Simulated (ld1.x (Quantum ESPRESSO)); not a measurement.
The numbers below are computed, except where a source is named.
# Hardness and transferability of assorted potentials

Generated with ld1.x 7.5 (TM, RRKJ, ultrasoft, PAW), atompaw 4.2 or ONCVPSP 4.0.1. The cutoff is in Ry: for ld1.x and atompaw files where the sum of valence levels is converged to 10 mRy in a Bessel basis, for ONCV files where the hardest occupied wave has 1 mHa per electron of residual kinetic energy. The error is the largest all-electron minus pseudo excitation energy over each file’s own four to seven test configurations (ionisations up to +4, promotions, holes and added fractions of an electron), all of which were solved. The labels leave out finer settings (local radius, basis sizes, second energies), which also bear on the numbers. Spin-polarised tests are not counted. The rows are a selection from randomly drawn settings: files with unsolved tests, undetermined cutoffs or missed reference levels are left out.

A true bound ghost makes a file unfit for plane-wave use even where its test errors are small: the radial tests pick states by their node count and pass the ghost by.

| element | potential | cutoff (Ry) | largest error (meV) | bound ghosts |
| --- | --- | --- | --- | --- |
| Zn | TM, LDA (PZ), scalar-relativistic, rc 1.75/3.35 (sp), local smoothed, core correction yes, reference 4s1.75 4p0.25 | 12 | -170 | none |
| Au | TM semilocal, Wu–Cohen, scalar-relativistic, rc 2.24/3.00/2.10 (spd), local d, core correction yes, reference 5d10 6s0.75 6p0.25 | 40 | -490 | none |
| Rn | TM, LDA (PZ), non-relativistic, rc 1.45/1.90/1.60 (spd), local s, core correction no, reference 5d10 6s2 6p6 | 100 | +135 | p |

(1) Fill in the row for N: RRKJ, LDA (PZ), scalar-relativistic, rc 1.00/1.80 (sp), local smoothed, core correction no, reference 2s1.75 2p3.25.

(2) Fill in the row for N: RRKJ, PBE, scalar-relativistic, rc 0.75/1.65/1.25 (spd), local p, core correction no, reference 2s2 2p3.

(3) Fill in the row for Rh: TM, PBEsol, scalar-relativistic, rc 1.55/1.65/1.30 (spd), local p, core correction yes, reference 4s2 4p6 4d8 5s0 5p0.

Results:

(1) cutoff 70 Ry, largest error +1519 meV, bound ghosts: none.

(2) cutoff 200 Ry, largest error +1432 meV, bound ghosts: none.

(3) cutoff 70 Ry, largest error +936 meV, bound ghosts: none.

Run times: 6 timed runs behind this took 0.87 to 2.2 s of wall time each (median 1.8 s), on one thread (processor not recorded).
